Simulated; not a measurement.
Species: C₂H₇AlO₃, net charge 0, singlet state. SMILES: [OH][Al]([O]C)[O]C

Atoms: C1, O2, Al3, O4, O5, C6, H7, H8, H9, H10, H11, H12, H13. Bonds: C1-O2, C1-H7, C1-H8, C1-H9, O2-Al3, Al3-O4, Al3-O5, O4-H10, O5-C6, C6-H11, C6-H12, C6-H13.

Optimised bond lengths (Å) and angles (degrees) at several levels: SVWN5/def2-TZVP with the program; r2SCAN/def2-TZVP with the program; B3LYP-D3(BJ)/def2-TZVP with the program; PBE0/def2-TZVP with the program; wB97X-V/def2-TZVP with the program.

| coordinate | SVWN5/def2-TZVP | r2SCAN/def2-TZVP | B3LYP-D3(BJ)/def2-TZVP | PBE0/def2-TZVP | wB97X-V/def2-TZVP |
|---|---|---|---|---|---|
| C1-O2 | 1.395 | 1.410 | 1.410 | 1.399 | 1.409 |
| C1-H7 | 1.107 | 1.096 | 1.095 | 1.096 | 1.097 |
| C1-H8 | 1.106 | 1.095 | 1.094 | 1.095 | 1.096 |
| O2-Al3 | 1.676 | 1.682 | 1.682 | 1.679 | 1.682 |
| Al3-O4 | 1.684 | 1.692 | 1.694 | 1.690 | 1.693 |
| Al3-O5 | 1.675 | 1.681 | 1.681 | 1.678 | 1.682 |
| O4-H10 | 0.968 | 0.958 | 0.958 | 0.955 | 0.957 |
| O5-C6 | 1.393 | 1.410 | 1.409 | 1.398 | 1.409 |
| O2-C1-H7 | 112.6 | 112.3 | 112.3 | 112.5 | 112.1 |
| O2-C1-H8 | 110.3 | 109.8 | 109.8 | 110.0 | 109.8 |
| H7-C1-H8 | 108.0 | 108.4 | 108.4 | 108.1 | 108.4 |
| H8-C1-H9 | 107.6 | 108.1 | 108.1 | 107.8 | 108.2 |
| C1-O2-Al3 | 131.6 | 132.7 | 133.9 | 134.3 | 133.1 |
